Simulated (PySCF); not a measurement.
Match the calculated data to a structure.

All candidates are C3H10OSi2.

- Triplet: lowest triplet excitation (Tamm–Dancoff): 2.92 eV [TDA CAM-B3LYP/def2-SVPD]
- Polarisability: 92.8 au [CAM-B3LYP/def2-SVPD]
- Dipole: 2.34 D [CAM-B3LYP/def2-SVPD]
- 13C NMR: chemical shifts (computed TMS as zero) by class: 242.2 (1 C), 46.8 (1 C), -9.4 (1 C) ppm [GIAO PBE0/pcSseg-1]
- Rotational structure: rotational constants A, B, C: 3.647, 1.251, 1.112 GHz [GFN2-xTB]
- UV, strongest line: among the 8 lowest singlet transitions: S4 at 7.03 eV (176 nm, f = 0.213) [TDDFT CAM-B3LYP/def2-SVPD]
- 1H NMR: chemical shifts (computed TMS as zero) by class: 4.30 (2 H), 3.97 (3 H), 2.75 (2 H), 0.16 (3 H) ppm [GIAO PBE0/pcSseg-1]
- UV, first state: lowest singlet excitation: 3.53 eV (351 nm, f = 0.001) [TDDFT CAM-B3LYP/def2-SVPD]

The electronic properties come from PySCF, for the isolated species, density fitting. Levels stand in brackets. Isolated species at its GFN2-xTB geometry (one conformer only). NMR classes are plain means over equivalent atoms (diastereotopic ones count apart unless rotation or inversion swaps them), as if these changed places fast.

Question: Which candidate is it?
A. `C[Si@@H]1CC[SiH2]O1`
B. `C[SiH2]CC(=O)[SiH3]`
C. `O[Si@H]1CCC[SiH2]1`
D. `O=CCC[SiH2][SiH3]`

Answer: B. It is `C[SiH2]CC(=O)[SiH3]`. Numbering: `[CH3:1][SiH2:2][CH2:3][C:4](=[O:5])[SiH3:6]`. Its formula, C3H10OSi2, gives 1 degree of unsaturation: 0 rings and 1 π bond in the structure found. 3 carbons fall into 3 classes; from least to most shielded: carbonyl carbon [C4] (242.2 ppm), sp3 carbon bound to silicon [C3] (46.8 ppm), Si-methyl carbon [C1] (-9.4 ppm). Hydrogen classes from least to most shielded: 2 H on an SiH2 silicon, Si2 (4.30 ppm), 3 H on an SiH3 silicon, Si6 (3.97 ppm), 2 H on an sp3 carbon bound to silicon, C3 (2.75 ppm, a mean of values up to 0.7 ppm apart in this geometry), 3 H on an Si-methyl carbon, C1 (0.16 ppm). The optimised geometry has point group C1 and is an asymmetric top.

The others, at the same levels:
- `O[Si@H]1CCC[SiH2]1` fails: its computed 13C shifts are 25.2 (1 C), 23.6 (1 C), 13.1 (1 C) ppm, 1H shifts are 5.69 (1 H), 3.85 (1 H), 3.47 (1 H), 2.34 (1 H), 1.51 (1 H), 1.39 (1 H), 0.91 (1 H), 0.85 (1 H), 0.82 (1 H), 0.59 (1 H) ppm and lowest singlet excitation is 5.95 eV (208 nm, f = 0.011) (against 3.53 eV).
- `O=CCC[SiH2][SiH3]` fails: its computed 13C shifts are 212.5 (1 C), 47.0 (1 C), 4.4 (1 C) ppm, 1H shifts are 10.03 (1 H), 3.83 (2 H), 3.60 (3 H), 2.79 (2 H), 0.73 (2 H) ppm and rotational constant A is 3.483 GHz (against 3.647 GHz).
- `C[Si@@H]1CC[SiH2]O1` fails: its computed 13C shifts are 11.7 (1 C), 9.8 (1 C), 0.1 (1 C) ppm, 1H shifts are 5.14 (1 H), 5.14 (1 H), 5.02 (1 H), 1.14 (1 H), 1.14 (1 H), 1.09 (1 H), 0.74 (1 H), 0.28 (3 H) ppm and lowest singlet excitation is 7.33 eV (169 nm, f = 0.009) (against 3.53 eV).

Each candidate is one conformer, not necessarily the lowest. The conformers computed, where there is a choice (atom-mapped SMILES and torsion angles):
- `[CH3:1][SiH2:2][CH2:3][C:4](=[O:5])[SiH3:6]`: C1–Si2–C3–C4 65°, Si2–C3–C4–O5 -88°
- `[O:1]=[CH:2][CH2:3][CH2:4][SiH2:5][SiH3:6]`: O1–C2–C3–C4 16°, C2–C3–C4–Si5 -48°, C3–C4–Si5–Si6 101°

The conformers of `O[Si@H]1CCC[SiH2]1` and `C[Si@@H]1CC[SiH2]O1` aren't listed.

Wall-clock times with 16 atoms in the input: PBE0/pcSseg-1 NMR shielding (4 runs), 24 to 50 s each; TDDFT CAM-B3LYP/def2-SVPD (3 runs), 50 to 93 s each; TDDFT B3LYP/def2-SVPD, 76 s. They ran on one thread of Arm Neoverse N1 or Arm Neoverse V2. This isn't a like-for-like benchmark. The hosts were shared, so the times are rough.
